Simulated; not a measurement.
Results of a calculation; reference values are marked as such.
The vanadium ion V2.5+, 20.5 electrons, occupied as [Ar] 3d(up 2, down 0.5) (fractional occupations, a model configuration).

Level of theory: non-relativistic Kohn-Sham, TPSS, spin-polarised, spherical densities, point nucleus; meta-GGA in the generalised Kohn-Sham scheme (a radial shooting solver on a logarithmic mesh with Libxc functionals).

Energy parts (hartree):
total: -942.60547
kinetic: 941.82145
electron-nucleus: -2215.61812
Hartree: 375.72037
exchange-correlation: -44.52916

Orbitals (lengths in bohr, moments of r in powers of bohr):
orbital  occ.  eigenvalue (hartree)      <r>     <r^2>
1s up       1             -197.0975  0.06700  0.006022
1s down     1             -197.0978  0.06700  0.006022
2s up       1             -22.89919   0.3106    0.1140
2s down     1             -22.87857   0.3104    0.1138
2p up       3             -19.41475   0.2752   0.09323
2p down     3             -19.39835   0.2749   0.09306
3s up       1              -3.50458   0.9501     1.039
3s down     1              -3.44391   0.9508     1.040
3p up       3              -2.55334    1.007     1.188
3p down     3              -2.49198    1.009     1.194
3d up       2              -1.08116    1.227     1.893
3d down   0.5              -1.02340    1.249     1.972

The highest occupied level is 3d down at -27.848 eV. Spin moment in Bohr magnetons: 1.5. The electron density at the nucleus is 8181 e/bohr^3. The density falls to 0.001 e/bohr^3 at r = 2.95 bohr. Virial ratio -V/T = 2.00083.

Run time: the calculation behind this took 0.1 s of wall time on one thread (processor not recorded).
